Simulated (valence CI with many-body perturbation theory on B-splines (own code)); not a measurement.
## Mc LXXXII: electric-dipole lines

Level of theory: valence CI with perturbative core correlation (CI+MBPT): six valence electrons over a frozen Dirac-Fock core [Ar] 3d10, radial functions for each j: 9 s, 9 p, 8 d, 6 f, 3 g, 1 h, with the one-electron correlation potential Σ1, the two-electron term Σ2, the three-electron term Σ3, Breit, model QED; selected CI, second order for the rest, scaled by the run's own slope (own B-spline code, finite nucleus).

The last digits are not significant, and no measured levels were compared; by estimate large intervals hold to a few tenths of a per cent, small ones and those within an open d or f shell to about a per cent. Among the levels kept, up to 740 cm⁻¹ of a level comes from second order outside the variational space, and about a tenth of that is noise between levels of different J, which matters for small intervals. The start configuration was taken from a lighter ion of the sequence.

Lines 1 to 50 of 166 in falling wavelength, among levels below 1293.3 eV, chosen from the strongest by gf and those to the six lowest levels. Wavelengths and rates use the calculated energies. Electric multipoles are in the length gauge with retardation, E1 and E2 with the static RPA response of the core. Weak lines are less certain than strong ones. Lines between different terms over intervals too small for the method are left out, as are lines whose strength nearly cancels. The highest levels of a list are the least certain.

Levels are named by their leading jj configuration (3d3/2^4 stands for four electrons in 3d with j = 3/2), which in mixed levels can hold well under half, so a name can repeat and another be missing.

```
λ vac (nm)                           Upper                           Lower   A (s⁻¹)  log gf  Branch %
     14.08      (4s^2 4p1/2^2 4d3/2^2) J=2  (4s^2 4p1/2^2 4p3/2 4d5/2) J=1  4.98e+06   -4.13       0.0
     12.96      (4s^2 4p1/2^2 4d3/2^2) J=2  (4s^2 4p1/2^2 4p3/2 4d5/2) J=3  5.34e+06   -4.17       0.0
     10.76  (4s^2 4p1/2^2 4d3/2 4f5/2) J=4      (4s^2 4p1/2^2 4d5/2^2) J=4  1.62e+06   -4.60       0.0
     9.469  (4s^2 4p1/2^2 4d3/2 4f5/2) J=3      (4s^2 4p1/2^2 4d5/2^2) J=2  4.37e+06   -4.39       0.0
     9.129  (4s^2 4p1/2^2 4d3/2 4f5/2) J=3      (4s^2 4p1/2^2 4d5/2^2) J=4  1.76e+07   -3.81       0.0
     8.728  (4s^2 4p1/2^2 4d3/2 4f5/2) J=1      (4s^2 4p1/2^2 4d5/2^2) J=2  9.39e+06   -4.49       0.0
     6.514  (4s^2 4p1/2^2 4d3/2 4f7/2) J=4      (4s^2 4p1/2^2 4d5/2^2) J=4  3.96e+07   -3.64       0.0
     6.482  (4s^2 4p1/2^2 4d3/2 4f7/2) J=3      (4s^2 4p1/2^2 4d5/2^2) J=2  1.93e+07   -4.07       0.0
     6.321  (4s^2 4p1/2^2 4d3/2 4f7/2) J=3      (4s^2 4p1/2^2 4d5/2^2) J=4  1.04e+08   -3.36       0.0
     6.247  (4s^2 4p1/2^2 4d3/2 4f7/2) J=2      (4s^2 4p1/2^2 4d5/2^2) J=2  3.40e+07   -4.00       0.0
     6.208  (4s^2 4p1/2^2 4d3/2 4f7/2) J=5      (4s^2 4p1/2^2 4d5/2^2) J=4  7.95e+06   -4.30       0.0
     5.416  (4s^2 4p1/2^2 4d3/2 4f5/2) J=2  (4s^2 4p1/2^2 4p3/2 4f7/2) J=2  4.98e+07   -3.96       0.0
     5.288  (4s^2 4p1/2^2 4d3/2 4f5/2) J=4  (4s^2 4p1/2^2 4p3/2 4f7/2) J=4  9.42e+07   -3.45       0.1
     5.243  (4s^2 4p1/2^2 4d3/2 4f5/2) J=4  (4s^2 4p1/2^2 4p3/2 4f7/2) J=3  2.36e+07   -4.06       0.0
     5.230  (4s^2 4p1/2^2 4d3/2 4f5/2) J=4  (4s^2 4p1/2^2 4p3/2 4f7/2) J=5  5.34e+06   -4.71       0.0
     5.114  (4s^2 4p1/2^2 4d3/2 4f5/2) J=3  (4s^2 4p1/2^2 4p3/2 4f7/2) J=2  4.80e+07   -3.88       0.0
     4.890  (4s^2 4p1/2^2 4d3/2 4f5/2) J=1  (4s^2 4p1/2^2 4p3/2 4f7/2) J=2  1.39e+07   -4.83       0.0
     4.861  (4s^2 4p1/2^2 4d3/2 4f5/2) J=3  (4s^2 4p1/2^2 4p3/2 4f7/2) J=4  1.01e+09   -2.60       0.0
     4.823  (4s^2 4p1/2^2 4d3/2 4f5/2) J=3  (4s^2 4p1/2^2 4p3/2 4f7/2) J=3  2.10e+08   -3.29       0.0
     4.341  (4s^2 4p1/2^2 4d3/2 4f5/2) J=4  (4s^2 4p1/2^2 4p3/2 4f5/2) J=4  1.48e+10   -1.42      12.6
     4.195  (4s^2 4p1/2^2 4d3/2 4d5/2) J=3  (4s^2 4p1/2^2 4p3/2 4d5/2) J=3  9.45e+09   -1.76       0.6
     4.188  (4s^2 4p1/2^2 4d3/2 4d5/2) J=2  (4s^2 4p1/2^2 4p3/2 4d5/2) J=1  1.71e+10   -1.65       0.8
     4.161  (4s^2 4p1/2^2 4d3/2 4d5/2) J=4  (4s^2 4p1/2^2 4p3/2 4d5/2) J=3  6.52e+09   -1.82       1.2
     4.106  (4s^2 4p1/2^2 4d3/2 4f5/2) J=2  (4s^2 4p1/2^2 4p3/2 4f5/2) J=1  3.52e+10   -1.35       2.5
     4.105  (4s^2 4p1/2^2 4d3/2 4d5/2) J=1  (4s^2 4p1/2^2 4p3/2 4d5/2) J=1  1.94e+10   -1.83       0.7
     4.101  (4s^2 4p1/2^2 4p3/2 4d3/2) J=1      (4s^2 4p1/2^2 4p3/2^2) J=0  4.14e+10   -1.50      30.3
     4.095  (4s^2 4p1/2^2 4d3/2 4f7/2) J=3  (4s^2 4p1/2^2 4p3/2 4f7/2) J=2  4.93e+10   -1.06       5.4
     4.088  (4s^2 4p1/2^2 4d3/2 4f5/2) J=4  (4s^2 4p1/2^2 4p3/2 4f5/2) J=3  1.40e+10   -1.50      11.9
     4.083  (4s^2 4p1/2^2 4d3/2 4d5/2) J=2  (4s^2 4p1/2^2 4p3/2 4d5/2) J=3  3.02e+10   -1.42       1.4
     4.066  (4s^2 4p1/2^2 4d3/2 4f5/2) J=2  (4s^2 4p1/2^2 4p3/2 4f5/2) J=2  1.29e+07   -4.80       0.0
     4.049  (4s^2 4p1/2^2 4d3/2 4f5/2) J=3  (4s^2 4p1/2^2 4p3/2 4f5/2) J=4  2.81e+10   -1.32       0.8
     4.005  (4s^2 4p1/2^2 4d3/2 4f7/2) J=4  (4s^2 4p1/2^2 4p3/2 4f7/2) J=4  2.27e+10   -1.31       2.6
     4.005      (4s^2 4p1/2^2 4d3/2^2) J=2  (4s^2 4p1/2^2 4p3/2 4d3/2) J=3  4.47e+10   -1.27      27.8
     4.002      (4s^2 4p1/2^2 4d3/2^2) J=2  (4s^2 4p1/2^2 4p3/2 4d3/2) J=1  5.35e+10   -1.19      33.2
     4.000  (4s^2 4p1/2^2 4d3/2 4f7/2) J=2  (4s^2 4p1/2^2 4p3/2 4f7/2) J=2  2.95e+10   -1.45       3.0
     3.995  (4s^2 4p1/2^2 4d3/2 4f5/2) J=2  (4s^2 4p1/2^2 4p3/2 4f5/2) J=3  2.99e+10   -1.45       2.1
     3.983  (4s^2 4p1/2^2 4p3/2 4d3/2) J=2      (4s^2 4p1/2^2 4p3/2^2) J=2  5.87e+10   -1.16     100.0
     3.980  (4s^2 4p1/2^2 4d3/2 4f7/2) J=4  (4s^2 4p1/2^2 4p3/2 4f7/2) J=3  4.70e+10   -1.00       5.4
     3.972  (4s^2 4p1/2^2 4d3/2 4f7/2) J=4  (4s^2 4p1/2^2 4p3/2 4f7/2) J=5  3.01e+10   -1.19       3.4
     3.955  (4s^2 4p1/2^2 4d3/2 4d5/2) J=3  (4s^2 4p1/2^2 4p3/2 4d5/2) J=2  3.66e+10   -1.22       2.3
     3.931  (4s^2 4p1/2^2 4d3/2 4f7/2) J=3  (4s^2 4p1/2^2 4p3/2 4f7/2) J=4  4.33e+10   -1.15       4.8
     3.906  (4s^2 4p1/2^2 4d3/2 4f7/2) J=3  (4s^2 4p1/2^2 4p3/2 4f7/2) J=3  2.42e+08   -3.41       0.0
     3.905      (4s^2 4p1/2^2 4d3/2^2) J=2  (4s^2 4p1/2^2 4p3/2 4d3/2) J=2  6.30e+10   -1.14      39.1
     3.893  (4s^2 4p1/2^2 4d3/2 4f5/2) J=3  (4s^2 4p1/2^2 4p3/2 4f5/2) J=2  4.76e+10   -1.12       1.4
     3.887  (4s^2 4p1/2^2 4p3/2 4d3/2) J=1      (4s^2 4p1/2^2 4p3/2^2) J=2  9.53e+10   -1.19      69.7
     3.887  (4s^2 4p1/2^2 4d3/2 4f7/2) J=5  (4s^2 4p1/2^2 4p3/2 4f7/2) J=4  4.22e+10   -0.98       5.3
     3.885  (4s^2 4p1/2^2 4p3/2 4d3/2) J=3      (4s^2 4p1/2^2 4p3/2^2) J=2  2.11e+10   -1.48     100.0
     3.869  (4s^2 4p1/2^2 4p3/2 4f5/2) J=2  (4s^2 4p1/2^2 4p3/2 4d5/2) J=1  1.06e+10   -1.92       0.4
     3.856  (4s^2 4p1/2^2 4d3/2 4d5/2) J=2  (4s^2 4p1/2^2 4p3/2 4d5/2) J=2  2.64e+09   -2.53       0.1
     3.856  (4s^2 4p1/2^2 4d3/2 4f7/2) J=5  (4s^2 4p1/2^2 4p3/2 4f7/2) J=5  7.06e+10   -0.76       8.9
```

**Question.** How does gf follow from A for the line at 3.869 nm?

**Answer.** gf = 1.4992 × (2J+1)_upper × A / σ², with σ = 2584741 cm⁻¹ and 2J+1 = 5: gf = 0.0119.

The calculation behind this took 9.6 min of wall time on one thread of Intel Xeon at 2.3 GHz. The host was shared, so the time is rough.
